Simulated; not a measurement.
# Nudged elastic band run: BCl2H3OS

Input file:

```yaml
crystal:
  periodic: [false, false, false]
  atoms:
    - { symbol: B, position_ang: [-0.067449, -0.440675, 0.198534] }
    - { symbol: O, position_ang: [-0.545454, -0.933262, 1.352042] }
    - { symbol: H, position_ang: [-1.499496, -0.795839, 1.449564] }
    - { symbol: Cl, position_ang: [1.670478, -0.575614, -0.118227] }
    - { symbol: Cl, position_ang: [-1.132453, 0.260821, -1.045115] }
    - { symbol: S, position_ang: [0.438498, 2.622895, 1.663031] }
    - { symbol: H, position_ang: [0.951229, 2.77017, 0.41522] }
    - { symbol: H, position_ang: [1.509848, 1.899306, 2.075853] }
basis:
  gaussian: { orbitals: cc-pVDZ }
hamiltonian:
  xc: b3lyp
  dispersion: d4
neb:
  order_check: false
  images: 8
  f_tol: 0.05
  max_iterations: 60
  climbing: false
  final_atoms:
    - { symbol: B, position_ang: [0.19079986, 0.54457169, 0.15284462] }
    - { symbol: O, position_ang: [-0.04112739, -0.13287493, 1.72854094] }
    - { symbol: H, position_ang: [-0.79899154, -0.7471868, 1.68480381] }
    - { symbol: Cl, position_ang: [1.60440708, -0.38742954, -0.49438558] }
    - { symbol: Cl, position_ang: [-1.42841179, 0.19176029, -0.64869752] }
    - { symbol: S, position_ang: [0.40258691, 2.38137652, 0.50241028] }
    - { symbol: H, position_ang: [1.72568413, 2.32241667, 0.80380768] }
    - { symbol: H, position_ang: [-0.32974625, 0.6351681, 2.26157777] }
  initial_path:
    images:
      - { positions_ang: [[-0.067449, -0.440675, 0.198534], [-0.545454, -0.933262, 1.352042], [-1.499496, -0.795839, 1.449564], [1.670478, -0.575614, -0.118227], [-1.132453, 0.260821, -1.045115], [0.438498, 2.622895, 1.663031], [0.951229, 2.77017, 0.41522], [1.509848, 1.899306, 2.075853]] }
      - { positions_ang: [[-0.02434601, -0.35354221, 0.15966751], [-0.46286387, -0.71105879, 1.4413641], [-1.41720683, -0.66270001, 1.56045879], [1.71533817, -0.47019783, -0.22879683], [-1.17011763, 0.17670729, -1.07189203], [0.44802706, 2.48886295, 1.43789475], [1.04128213, 2.60649638, 0.71020032], [1.19508798, 1.73323424, 1.98200539]] }
      - { positions_ang: [[0.01875697, -0.26640942, 0.12080101], [-0.38027374, -0.48885558, 1.53068621], [-1.33491767, -0.52956103, 1.67135358], [1.76019835, -0.36478166, -0.33936665], [-1.20778225, 0.09259358, -1.09866906], [0.45755613, 2.35483089, 1.21275849], [1.13133525, 2.44282275, 1.00518064], [0.88032796, 1.56716247, 1.88815778]] }
      - { positions_ang: [[0.06185996, -0.17927663, 0.08193452], [-0.29768361, -0.26665237, 1.62000831], [-1.2526285, -0.39642204, 1.78224837], [1.80505852, -0.2593655, -0.44993648], [-1.24544688, 0.00847987, -1.12544608], [0.46708519, 2.22079884, 0.98762224], [1.22138838, 2.27914913, 1.30016096], [0.56556794, 1.40109071, 1.79431017]] }
      - { positions_ang: [[0.10496294, -0.09214384, 0.04306803], [-0.21509348, -0.04444916, 1.70933041], [-1.17033934, -0.26328306, 1.89314316], [1.84991869, -0.15394933, -0.56050631], [-1.28311151, -0.07563384, -1.15222311], [0.47661426, 2.08676679, 0.76248598], [1.3114415, 2.1154755, 1.59514128], [0.25080793, 1.23501894, 1.70046256]] }
      - { positions_ang: [[0.13365726, 0.01732801, 0.03799143], [-0.15905719, 0.04448273, 1.75116363], [-1.09250551, -0.25787726, 1.91928092], [1.84257748, -0.13303994, -0.60230171], [-1.31599582, -0.08330725, -1.10817672], [0.47262414, 2.0599314, 0.63352812], [1.39749207, 2.06572513, 1.63831769], [0.04640857, 1.09455918, 1.72109865]] }
      - { positions_ang: [[0.14794291, 0.14913893, 0.06670473], [-0.12957474, 0.00014331, 1.74550796], [-1.01912702, -0.38020464, 1.86066164], [1.78303488, -0.19663734, -0.57532267], [-1.34409981, -0.01454036, -0.99330692], [0.45511483, 2.14029268, 0.60074866], [1.47954009, 2.12989802, 1.42969018], [-0.04763014, 0.97971141, 1.85621843]] }
      - { positions_ang: [[0.16222856, 0.28094985, 0.09541802], [-0.10009229, -0.0441961, 1.73985228], [-0.94574853, -0.50253203, 1.80204236], [1.72349228, -0.26023474, -0.54834364], [-1.3722038, 0.05422652, -0.87843712], [0.43760552, 2.22065396, 0.5679692], [1.5615881, 2.1940709, 1.22106268], [-0.14166884, 0.86486364, 1.99133821]] }
      - { positions_ang: [[0.17651421, 0.41276077, 0.12413132], [-0.07060984, -0.08853552, 1.73419661], [-0.87237004, -0.62485941, 1.74342309], [1.66394968, -0.32383214, -0.52136461], [-1.4003078, 0.1229934, -0.76356732], [0.42009622, 2.30101524, 0.53518974], [1.64363612, 2.25824379, 1.01243518], [-0.23570754, 0.75001587, 2.12645799]] }
      - { positions_ang: [[0.19079986, 0.54457169, 0.15284462], [-0.04112739, -0.13287493, 1.72854094], [-0.79899154, -0.7471868, 1.68480381], [1.60440708, -0.38742954, -0.49438558], [-1.42841179, 0.19176029, -0.64869752], [0.40258691, 2.38137652, 0.50241028], [1.72568413, 2.32241667, 0.80380768], [-0.32974625, 0.6351681, 2.26157777]] }
```

Run as:

```bash
$ dft run input.yaml --threads 2 --pin off --max-ram 3072MiB --backend cpu --events-out ev --progress --plain --runs-dir out
```

Output, in part (warnings, iteration lines, the closing report on the highest movable image, with atoms numbered from 0):

```
NEB end point (image 0): max|allowed force component| = 1.553e-2 eV/Å (the criterion of neb.relax_end_points is 1.000e-2)
NEB end point (image 9): max|allowed force component| = 1.160e-2 eV/Å (the criterion of neb.relax_end_points is 1.000e-2)
NEB iter   1: max|band force component| = 1.143e2 eV/Å  barrier→ = 22.5504 eV  barrier← = 21.9181 eV  Δτ_max = 0.1968 Å  (259 SCF iters)
NEB iter   2: max|band force component| = 6.675e1 eV/Å  barrier→ = 12.3437 eV  barrier← = 11.7114 eV  Δτ_max = 0.2000 Å  (264 SCF iters)
NEB iter   3: max|band force component| = 3.163e1 eV/Å  barrier→ = 4.9534 eV  barrier← = 4.3211 eV  Δτ_max = 0.2000 Å  (254 SCF iters)
NEB iter   4: max|band force component| = 1.387e1 eV/Å  barrier→ = 1.8601 eV  barrier← = 1.2277 eV  Δτ_max = 0.2000 Å  (252 SCF iters)
NEB iter   5: max|band force component| = 3.770e0 eV/Å  barrier→ = 1.7135 eV  barrier← = 1.0812 eV  Δτ_max = 0.2000 Å  (243 SCF iters)
NEB iter   6: max|band force component| = 3.757e0 eV/Å  barrier→ = 1.7704 eV  barrier← = 1.1381 eV  Δτ_max = 0.2000 Å  (239 SCF iters)
NEB iter   7: max|band force component| = 4.766e0 eV/Å  barrier→ = 1.9202 eV  barrier← = 1.2879 eV  Δτ_max = 0.1001 Å  (234 SCF iters)
NEB iter   8: max|band force component| = 2.479e0 eV/Å  barrier→ = 1.6376 eV  barrier← = 1.0052 eV  Δτ_max = 0.1991 Å  (232 SCF iters)
NEB iter   9: max|band force component| = 1.143e0 eV/Å  barrier→ = 1.3900 eV  barrier← = 0.7577 eV  Δτ_max = 0.2000 Å  (230 SCF iters)
NEB iter  10: max|band force component| = 5.927e0 eV/Å  barrier→ = 1.2739 eV  barrier← = 0.6415 eV  Δτ_max = 0.1005 Å  (237 SCF iters)
NEB iter  11: max|band force component| = 1.019e0 eV/Å  barrier→ = 1.0803 eV  barrier← = 0.4480 eV  Δτ_max = 0.2000 Å  (232 SCF iters)
NEB iter  12: max|band force component| = 6.525e-1 eV/Å  barrier→ = 1.1684 eV  barrier← = 0.5360 eV  Δτ_max = 0.1176 Å  (229 SCF iters)
NEB iter  13: max|band force component| = 3.947e-1 eV/Å  barrier→ = 1.1782 eV  barrier← = 0.5458 eV  Δτ_max = 0.0943 Å  (233 SCF iters)
NEB iter  14: max|band force component| = 1.946e-1 eV/Å  barrier→ = 1.1708 eV  barrier← = 0.5385 eV  Δτ_max = 0.0680 Å  (233 SCF iters)
NEB iter  15: max|band force component| = 1.045e-1 eV/Å  barrier→ = 1.1681 eV  barrier← = 0.5357 eV  Δτ_max = 0.0688 Å  (237 SCF iters)
NEB iter  16: max|band force component| = 8.632e-2 eV/Å  barrier→ = 1.1639 eV  barrier← = 0.5315 eV  Δτ_max = 0.0740 Å  (231 SCF iters)
NEB iter  17: max|band force component| = 1.024e-1 eV/Å  barrier→ = 1.1450 eV  barrier← = 0.5126 eV  Δτ_max = 0.0148 Å  (229 SCF iters)
NEB iter  18: max|band force component| = 5.176e-2 eV/Å  barrier→ = 1.1388 eV  barrier← = 0.5065 eV  Δτ_max = 0.0299 Å  (212 SCF iters)
NEB iter  19: max|band force component| = 4.405e-2 eV/Å  barrier→ = 1.1323 eV  barrier← = 0.4999 eV  Δτ_max = 0.0000 Å  (426 SCF iters)
Total energy: -38657.64777688 eV, -1420.6423527056 hartree
Atom 0 at     0.151338     0.248904     0.224635 Å, force    -0.116553    -0.370684     0.093188 eV/Å
Atom 1 at    -0.099677    -0.169927     1.632901 Å, force    -0.001253    -0.241718    -0.133440 eV/Å
Atom 2 at    -0.929415    -0.666850     1.712644 Å, force    -0.030024    -0.086479    -0.008306 eV/Å
Atom 3 at     1.692060    -0.411996    -0.461302 Å, force     0.021426     0.038175    -0.044220 eV/Å
Atom 4 at    -1.344722     0.106328    -0.816139 Å, force    -0.008308    -0.019406    -0.051207 eV/Å
Atom 5 at     0.319817     2.257128     0.766456 Å, force    -0.049710     0.045052     0.263151 eV/Å
Atom 6 at     1.633719     2.203023     1.110813 Å, force    -0.000381     0.003788     0.052114 eV/Å
Atom 7 at    -0.097918     1.241192     1.820893 Å, force     0.184803     0.631271    -0.171280 eV/Å
Dipole moment:    -0.094913     0.287471     0.598705 e Å
```

The forces met the threshold. No image climbed, so the highest image needn't sit at the top of the path. The orbitals stay closed-shell, which can raise the energy where a bond breaks towards radicals; this wasn't checked here.

Final band (atoms are numbered from 1 in the order of the input):

```
image  path coordinate (Å)  energy (kcal/mol)  S6–H8 (Å)  B1–S6 (Å)  O2–H8 (Å)
    0                 0.00                0.0       1.36       3.43       3.57
    1                 0.52                0.1       1.36       3.44       3.41
    2                 1.05                0.1       1.36       3.48       3.14
    3                 1.57                0.2       1.36       3.55       2.79
    4                 2.10                0.5       1.36       3.47       2.65
    5                 2.62                2.2       1.36       3.11       2.36
    6                 3.14               11.1       1.37       2.55       1.94
    7                 3.67               26.1       1.52       2.09       1.42
    8                 4.19               17.5       2.08       1.94       1.01
    9                 4.72               14.6       2.58       1.88       0.98
```

Run time: 6.3 min on 2 threads of Arm Neoverse V2, with other jobs on the host, peak memory 0.23 GiB.
